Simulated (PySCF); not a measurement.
## Electron correlation in Ti (titanium, neutral)

[Ar] 3d2 4s1 4p1, one real determinant (an excited configuration). Calculation: PySCF 2.14, in x2c-TZVPPall (6s5p4d2f1g, 64 functions); scalar relativity by spin-free X2C-1e. Frozen: [Ar]; 4 electrons correlated.

```
  level  correlation energy (mhartree)
   CCSD                         -21.29
    (T)                          -0.58
CCSD(T)                         -21.87
```

Diagnostics: T1 = 0.012, D1 = 0.0251, largest double amplitude 0.085.

The real determinant used has ⟨L²⟩ near 14 against 20 for a pure G term, so it mixes terms.

Cost of the coupled-cluster step: roughly 2.9 core-seconds, for 4 correlated electrons.

The basis was made for the ground configuration and has no added diffuse functions, which can raise the energy of the promoted electron.

The reference is one real determinant that mixes LS terms of this configuration.
